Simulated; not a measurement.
Reactions of C$_{2}$H$_{7}$AlBF (`[CH3][AlH][B](C)F`).

Calculated with an electronic-structure code (gas phase, PBE0-D4/def2-TZVP geometries, no zero-point term in ΔE). CCSD(T)/CBS is the MP2 limit (def2-TZVPP, def2-QZVPP) plus CCSD(T) − MP2 in def2-TZVPP, frozen cores. This one scheme is used for every species. Functionals use def2-TZVPP. def2 core potentials past Kr. For Ge, Se, Sn outer-core shells are correlated without core-valence functions, which leaves a few kJ/mol of doubt a bond. Scalar relativity is left out up to krypton. Each species was taken in one conformer, which may not be the lowest. Close contacts that the SMILES don't draw, and that count in the energies: Al···F 2.01 Å in `CB(F)[NH][AlH2]`.

| reaction | CCSD(T)/CBS(def2) (kJ/mol) |
| --- | --- |
| `[CH3][AlH][B](C)F` + `B[CH2][AlH2]` → `B[CH2][AlH][CH3]` + `C[B](F)[AlH2]` | ? |
| `[CH3][AlH][B](C)F` + acetic acid → `CB(F)OC(C)=O` + `[CH3][AlH2]` | -155 |
| `[CH3][AlH][B](C)F` + `[Cl][AlH][Cl]` → `C[B](F)[AlH2]` + `[CH3][Al]([Cl])[Cl]` | -9 |
| `[CH3][AlH][B](C)F` + `[CH3][AlH][CH2][GeH3]` → `[CH3][AlH][B](F)[GeH3]` + `C[CH2][AlH][CH3]` | 83 |
| `[CH3][AlH][B](C)F` + `BC(=C)CC` → `B[C](=C)[AlH][CH3]` + `CCB(C)F` | -86 |
| `[CH3][AlH][B](C)F` + `NC[SiH3]` → `[CH3][AlH][NH]C[SiH3]` + `CBF` | -147 |
| `[CH3][AlH][B](C)F` + `BC=C` → `C=CBB(C)F` + `[CH3][AlH2]` | -17 |
| `[CH3][AlH][B](C)F` + `N=C(O)[NH][AlH2]` → `CB(F)[NH][AlH2]` + `[CH3][AlH][C](=N)O` | -180 |
| `[CH3][AlH][B](C)F` + `[CH3][SnH]([OH])[SH]` → `C[O][SnH]([CH3])[SH]` + `C[B](F)[AlH2]` | ? |
| `[CH3][AlH][B](C)F` + `C[Se][SnH3]` → `[CH3][AlH][SnH3]` + `C[Se]B(C)F` | ? |

Question: Fill in the missing values. (Estimate.)

Answer: the program gave: `[CH3][AlH][B](C)F` + `B[CH2][AlH2]` → `B[CH2][AlH][CH3]` + `C[B](F)[AlH2]`: -4.0 kJ/mol; `[CH3][AlH][B](C)F` + `[CH3][SnH]([OH])[SH]` → `C[O][SnH]([CH3])[SH]` + `C[B](F)[AlH2]`: +101.2 kJ/mol; `[CH3][AlH][B](C)F` + `C[Se][SnH3]` → `[CH3][AlH][SnH3]` + `C[Se]B(C)F`: -86.9 kJ/mol.

Largest T1 diagnostic: 0.015, for `CC(=O)O`.

Wall-clock times of runs on species here (4 to 15 atoms): PBE0-D4/def2-TZVPP single point (28 runs), 0.9 to 6 s each on 2 to 4 threads, plus one NVIDIA H100 GPU for 2 of the runs; CCSD(T)/def2-TZVPP single point (28 runs), 2.4 s to 8.1 min each on 2 to 4 threads, plus one NVIDIA H100 GPU for 2 of the runs. They ran on various AMD EPYC, Arm Neoverse and Intel Xeon processors (where recorded). Some hosts and some GPUs were shared, and the program was a development build.
